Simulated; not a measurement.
Nudged elastic band run: C2H4LiO

The input (input.yaml):

```yaml
crystal:
  periodic: [false, false, false]
  atoms:
    - { symbol: Li, position_ang: [0.630261, -2.045217, 1.069738] }
    - { symbol: C, position_ang: [-0.251171, -0.361805, 1.224091] }
    - { symbol: O, position_ang: [-0.445729, 0.664725, 0.338326] }
    - { symbol: C, position_ang: [0.093673, 0.474687, -0.928598] }
    - { symbol: H, position_ang: [-0.751847, -0.020736, 2.152873] }
    - { symbol: H, position_ang: [-0.127954, 1.361493, -1.541539] }
    - { symbol: H, position_ang: [-0.341474, -0.415367, -1.427665] }
    - { symbol: H, position_ang: [1.194262, 0.342229, -0.887238] }
magnetization:
  spin_polarized: true
  initial_magnetization: 1
basis:
  gaussian: { orbitals: def2-SVP }
hamiltonian:
  xc: cam_b3lyp
neb:
  order_check: false
  images: 7
  f_tol: 0.05
  max_iterations: 60
  final_atoms:
    - { symbol: Li, position_ang: [0.60900569, -1.58386693, 0.38519777] }
    - { symbol: C, position_ang: [-0.40396508, -0.17731643, 1.25119765] }
    - { symbol: O, position_ang: [-0.16550954, 0.68311099, 0.08234763] }
    - { symbol: C, position_ang: [0.42398698, 0.12138519, -1.18676818] }
    - { symbol: H, position_ang: [-0.9995647, 0.45143304, 1.93540097] }
    - { symbol: H, position_ang: [-0.81743065, 1.36478936, -0.13573393] }
    - { symbol: H, position_ang: [-0.13707046, -0.81658883, -1.38719764] }
    - { symbol: H, position_ang: [1.49056876, -0.0429374, -0.94445627] }
  initial_path:
    images:
      - { positions_ang: [[0.630261, -2.045217, 1.069738], [-0.251171, -0.361805, 1.224091], [-0.445729, 0.664725, 0.338326], [0.093673, 0.474687, -0.928598], [-0.751847, -0.020736, 2.152873], [-0.127954, 1.361493, -1.541539], [-0.341474, -0.415367, -1.427665], [1.194262, 0.342229, -0.887238]] }
      - { positions_ang: [[0.56571572, -2.01631994, 0.96963525], [-0.23348233, -0.32572334, 1.22854589], [-0.43914415, 0.65849022, 0.29517042], [0.1297459, 0.43557622, -0.9476739], [-0.75171418, 0.04520903, 2.12893406], [-0.23293747, 1.34883949, -1.38235959], [-0.2671603, -0.48828324, -1.40724362], [1.22899781, 0.34222057, -0.88502052]] }
      - { positions_ang: [[0.50117044, -1.98742289, 0.8695325], [-0.21579366, -0.28964168, 1.23300079], [-0.4325593, 0.65225543, 0.25201483], [0.16581881, 0.39646544, -0.9667498], [-0.75158136, 0.11115407, 2.10499512], [-0.33792094, 1.33618597, -1.22318018], [-0.19284661, -0.56119948, -1.38682223], [1.26373362, 0.34221214, -0.88280304]] }
      - { positions_ang: [[0.43662516, -1.95852583, 0.76942975], [-0.19810499, -0.25356002, 1.23745568], [-0.42597445, 0.64602065, 0.20885925], [0.20189171, 0.35735466, -0.98582569], [-0.75144855, 0.1770991, 2.08105619], [-0.44290441, 1.32353246, -1.06400077], [-0.11853291, -0.63411572, -1.36640085], [1.29846943, 0.3422037, -0.88058556]] }
      - { positions_ang: [[0.37207988, -1.92962877, 0.66932701], [-0.18041632, -0.21747836, 1.24191058], [-0.4193896, 0.63978586, 0.16570366], [0.23796462, 0.31824387, -1.00490159], [-0.75131573, 0.24304414, 2.05711725], [-0.54788788, 1.31087894, -0.90482136], [-0.04421921, -0.70703196, -1.34597946], [1.33320524, 0.34219527, -0.87836808]] }
      - { positions_ang: [[0.43131133, -1.84318831, 0.5982947], [-0.23630351, -0.20743788, 1.24423234], [-0.35591958, 0.65061715, 0.14486465], [0.28447021, 0.2690292, -1.05036824], [-0.81337797, 0.29514136, 2.02668818], [-0.61527357, 1.32435655, -0.7125495], [-0.06743202, -0.73442117, -1.35628401], [1.37254612, 0.24591211, -0.89489013]] }
      - { positions_ang: [[0.49054278, -1.75674785, 0.52726239], [-0.2921907, -0.1973974, 1.24655411], [-0.29244957, 0.66144843, 0.12402565], [0.3309758, 0.21981453, -1.09583489], [-0.87544021, 0.34723859, 1.99625911], [-0.68265926, 1.33783415, -0.52027764], [-0.09064484, -0.76181039, -1.36658855], [1.411887, 0.14962894, -0.91141218]] }
      - { positions_ang: [[0.54977424, -1.67030739, 0.45623008], [-0.34807789, -0.18735691, 1.24887588], [-0.22897956, 0.67227971, 0.10318664], [0.37748139, 0.17059986, -1.14130153], [-0.93750246, 0.39933581, 1.96583004], [-0.75004495, 1.35131175, -0.32800578], [-0.11385765, -0.78919961, -1.37689309], [1.45122788, 0.05334577, -0.92793422]] }
      - { positions_ang: [[0.60900569, -1.58386693, 0.38519777], [-0.40396508, -0.17731643, 1.25119765], [-0.16550954, 0.68311099, 0.08234763], [0.42398698, 0.12138519, -1.18676818], [-0.9995647, 0.45143304, 1.93540097], [-0.81743065, 1.36478936, -0.13573393], [-0.13707046, -0.81658883, -1.38719764], [1.49056876, -0.0429374, -0.94445627]] }
```

Run as:

```bash
$ dft run input.yaml --threads 2 --pin off --max-ram 3072MiB --backend cpu --events-out ev --progress --plain --runs-dir out
```

Output, in part (warnings, iteration lines, the closing report on the highest movable image, with atoms numbered from 0):

```
NEB end point (image 0): max|allowed force component| = 1.572e-2 eV/Å (the criterion of neb.relax_end_points is 1.000e-2)
NEB end point (image 8): max|allowed force component| = 4.892e-3 eV/Å (the criterion of neb.relax_end_points is 1.000e-2)
NEB iter   1: max|band force component| = 5.070e0 eV/Å  barrier→ = 4.2106 eV  barrier← = 1.0370 eV  Δτ_max = 0.1987 Å  (353 SCF iters)
NEB iter   2: max|band force component| = 2.313e0 eV/Å  barrier→ = 3.9604 eV  barrier← = 0.7868 eV  Δτ_max = 0.1953 Å  (258 SCF iters)
NEB iter   3: max|band force component| = 1.162e0 eV/Å  barrier→ = 3.9237 eV  barrier← = 0.7501 eV  Δτ_max = 0.0890 Å  (265 SCF iters)
NEB iter   4: max|band force component| = 6.273e-1 eV/Å  barrier→ = 3.8754 eV  barrier← = 0.7018 eV  Δτ_max = 0.1928 Å  (261 SCF iters)
NEB iter   5: max|band force component| = 1.268e0 eV/Å  barrier→ = 3.8453 eV  barrier← = 0.6718 eV  Δτ_max = 0.0721 Å  (274 SCF iters)
NEB iter   6: max|band force component| = 7.472e-1 eV/Å  barrier→ = 3.8462 eV  barrier← = 0.6726 eV  Δτ_max = 0.1004 Å  (258 SCF iters)
NEB iter   7: max|band force component| = 5.022e-1 eV/Å  barrier→ = 3.8403 eV  barrier← = 0.6667 eV  Δτ_max = 0.0994 Å  (260 SCF iters)
NEB iter   8: max|band force component| = 4.763e-1 eV/Å  barrier→ = 3.8048 eV  barrier← = 0.6312 eV  CI = image 6  Δτ_max = 0.0751 Å  (258 SCF iters)
NEB iter   9: max|band force component| = 2.231e-1 eV/Å  barrier→ = 3.8240 eV  barrier← = 0.6504 eV  CI = image 6  Δτ_max = 0.0325 Å  (252 SCF iters)
NEB iter  10: max|band force component| = 1.439e-1 eV/Å  barrier→ = 3.8206 eV  barrier← = 0.6470 eV  CI = image 6  Δτ_max = 0.0619 Å  (249 SCF iters)
NEB iter  11: max|band force component| = 1.494e-1 eV/Å  barrier→ = 3.8191 eV  barrier← = 0.6455 eV  CI = image 6  Δτ_max = 0.0099 Å  (256 SCF iters)
NEB iter  12: max|band force component| = 4.817e-2 eV/Å  barrier→ = 3.8190 eV  barrier← = 0.6454 eV  CI = image 6  Δτ_max = 0.0000 Å  (527 SCF iters)
Total energy: -4378.75006857 eV, -160.9160969967 hartree
Atom 0 at     0.520123    -1.676268     0.462684 Å, force    -0.001674    -0.002750     0.002780 eV/Å
Atom 1 at    -0.449877    -0.226765     1.279524 Å, force     0.005435    -0.007749     0.010635 eV/Å
Atom 2 at    -0.065057     0.752687     0.289384 Å, force    -0.002995     0.016551    -0.007822 eV/Å
Atom 3 at     0.349029     0.217004    -1.094412 Å, force     0.004093    -0.020023    -0.013017 eV/Å
Atom 4 at    -1.044152     0.336758     2.018107 Å, force    -0.004027     0.001406    -0.004993 eV/Å
Atom 5 at    -0.599171     1.155954    -0.566530 Å, force     0.005381    -0.006182     0.011742 eV/Å
Atom 6 at    -0.158324    -0.756960    -1.235822 Å, force    -0.004745     0.009331    -0.003381 eV/Å
Atom 7 at     1.447451     0.197600    -1.152946 Å, force    -0.001467     0.009415     0.004057 eV/Å
Dipole moment:     0.278836    -0.778812    -0.002327 e Å
```

The run converged. Neighbouring images differ by up to 1.6 eV, so the band resolves the path poorly. A vibrational analysis at the climbing image gives one clearly imaginary mode, 1558i cm⁻¹: a first-order saddle point.

Final band (atoms are numbered from 1 in the order of the input):

| image | path coordinate (Å) | energy (kcal/mol) | C4–H6 (Å) | Li1–C4 (Å) | O3–H6 (Å) |
| --- | --- | --- | --- | --- | --- |
| 0 | 0.00 | 0.0 | 1.10 | 3.26 | 2.03 |
| 1 | 0.38 | 0.4 | 1.10 | 3.12 | 2.03 |
| 2 | 0.77 | 3.1 | 1.10 | 2.88 | 2.02 |
| 3 | 1.15 | 9.1 | 1.10 | 2.66 | 1.97 |
| 4 | 1.53 | 23.2 | 1.09 | 2.48 | 1.78 |
| 5 | 1.91 | 60.8 | 1.17 | 2.46 | 1.43 |
| 6 | 2.30 | 88.1 | 1.44 | 2.46 | 1.09 |
| 7 | 2.68 | 77.9 | 1.81 | 2.40 | 0.97 |
| 8 | 3.07 | 73.2 | 2.05 | 2.33 | 0.97 |

The run took 3.8 min on 2 threads of Arm Neoverse V1, with other jobs on the host, peak memory 0.19 GiB.
